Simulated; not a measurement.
Reaction (ligand exchange at a Zn–C bond): `[NH2][Zn][CH2]F` + H₂S → `[NH2][Zn][SH]` + `CF`

Computed with an electronic-structure code on PBE0-D4/def2-TZVP structures; ΔE is electronic, products minus reactants. CBS: MP2 limit from def2 TZ/QZ plus the TZ coupled-cluster correction, frozen cores. This one scheme is used for every species. DFT in def2-TZVPP. HSE06 is defined as in plane-wave codes. Scalar relativity is left out up to krypton. Each species was taken in one conformer, which may not be the lowest.

Q: Is it downhill or uphill in electronic energy at CCSD(T)/CBS, and by how much? (An estimate is asked.)

A: The calculation gave: Downhill: ΔE = -1.38 eV.

Q: What do these levels give: LDA (SPW92), r2SCAN0-D4, B2PLYP, HSE06, MP2/def2-QZVPP, HF/CBS(def2)? (An estimate is asked.)

A: Computed: LDA (SPW92) -1.22, r2SCAN0-D4 -1.41, B2PLYP -1.34, HSE06 -1.36, MP2/def2-QZVPP -1.40, HF/CBS(def2) -1.58 eV.

Largest T1 diagnostic among the species: 0.015.

In def2-TZVPP, CCSD(T) changes the Hartree–Fock value by +0.24 eV (the triples alone add +0.02 eV) and MP2 by +0.20 eV. At CCSD(T), def2-SVP lies +0.08 eV from the extrapolated value and def2-TZVPP +0.05 eV.

Wall-clock times of runs on species here (3 to 8 atoms): CCSD(T)/def2-SVP single point (2 runs), 0.15 to 0.25 s each on 2 threads; PBE0-D4/def2-TZVP vibrational analysis (4 runs), 2.9 s to 2 min each on 2 to 4 threads. The processor was Arm Neoverse V2 (where recorded). Some hosts were shared, and the program was a development build.
